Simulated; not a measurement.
The same group exchange along the group B, Al, Ga.

Calculated with an electronic-structure code (gas phase, PBE0-D4/def2-TZVP geometries, no zero-point term in ΔE). CCSD(T)/CBS adds triple-zeta CCSD(T) − MP2 to the extrapolated MP2 energy (def2 sets, frozen cores). This one scheme is used for every species. DFT in def2-TZVPP. For Ga outer-core shells are correlated without core-valence functions, which leaves a few kJ/mol of doubt a bond. Scalar relativity is left out up to krypton. One conformer a species, not always the lowest.

| reaction | r2SCAN-D4 (eV) | MP2/CBS(def2) (eV) | ωB97X-V (eV) | PBE-D4 (eV) |
| --- | --- | --- | --- | --- |
| `CB[SiH3]` + `COCF` → `FCOC[SiH3]` + `BC` | 0.07 | -0.01 | 0.04 | 0.12 |
| `[CH3][AlH][SiH3]` + `COCF` → `FCOC[SiH3]` + `[CH3][AlH2]` | 0.33 | 0.23 | 0.28 | 0.39 |
| `[CH3][GaH][SiH3]` + `COCF` → `FCOC[SiH3]` + `[CH3][GaH2]` | 0.43 | 0.40 | 0.38 | 0.49 |

Q: Give the CCSD(T)/CBS values in the same order. (Estimate.)

A: Computed: 0.04, 0.30, 0.43 eV.

Largest T1 diagnostic: 0.012, for `[CH3][GaH][SiH3]`.

Wall times of runs on species here (7 to 12 atoms): PBE-D4/def2-TZVPP single point (8 runs), 1.3 to 3.7 s each; PBE0-D4/def2-TZVP vibrational analysis (7 runs), 36 s to 2.5 min each. They ran on 2 to 4 threads of Arm Neoverse V1 (where recorded). Some hosts were shared, and the program was a development build.
